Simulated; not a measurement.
Gas-phase electronic energies from the program, PBE0-D4/def2-TZVP geometries. CCSD(T)/CBS adds triple-zeta CCSD(T) − MP2 to the extrapolated MP2 energy (def2 sets, frozen cores). This one scheme is used for every species. DFT in def2-TZVPP. B3LYP here is the variant with VWN-RPA as its local correlation; programs differ in this. def2 core potentials past Kr. For Sn outer-core shells are correlated without core-valence functions, which leaves a few kJ/mol of doubt a bond. One conformer a species, not always the lowest.

`CN[BH][SnH3]` + HCl → `[Cl][SnH3]` + `BNC`  (cleavage of the Sn–B bond)

CCSD(T)/CBS gives -89.5 kJ/mol.

**Question.** Another level gave -84.6 kJ/mol. Which?
A. B3LYP-D4/def2-TZVPP
B. revPBE-D4/def2-TZVPP
C. BHLYP-D4/def2-TZVPP
D. revPBE/def2-TZVPP

**Answer.** B. revPBE-D4 -84.6, revPBE -90.2, B3LYP-D4 -96.6, BHLYP-D4 -104.4 kJ/mol.

Largest T1 diagnostic among the species: 0.014.

From PBE to PBE0 (25 % exact exchange), in def2-TZVPP and without D4, ΔE moves by −4.4 kJ/mol. In def2-TZVPP, CCSD(T) changes the Hartree–Fock value by +38.2 kJ/mol (the triples alone add +3.5 kJ/mol) and MP2 changes it by +35.4 kJ/mol. The D4 term adds +4.4 kJ/mol with B3LYP and +2.6 kJ/mol with PBE0; it sums over pairs of atoms, weighted by their polarisabilities, and B3LYP, whose exchange is more repulsive, gets the larger term.

CCSD(T)/CBS has its own doubt, a few kJ/mol and more with outer-core shells, so smaller differences from it don't rank the levels.

Wall-clock times of runs on species here (2 to 12 atoms): revPBE-D4/def2-TZVPP single point (4 runs), 0.2 to 2.2 s each; PBE-D4/def2-TZVPP single point (4 runs), 0.25 to 2.6 s each; PBE0-D4/def2-TZVP relaxation (4 runs), 0.65 to 27 s each; PBE0-D4/def2-TZVP vibrational analysis (4 runs), 1.5 s to 2.5 min each. They ran on 2 to 4 threads of Arm Neoverse V2 (where recorded). Some hosts were shared, so the times are rough. The program was a development build.
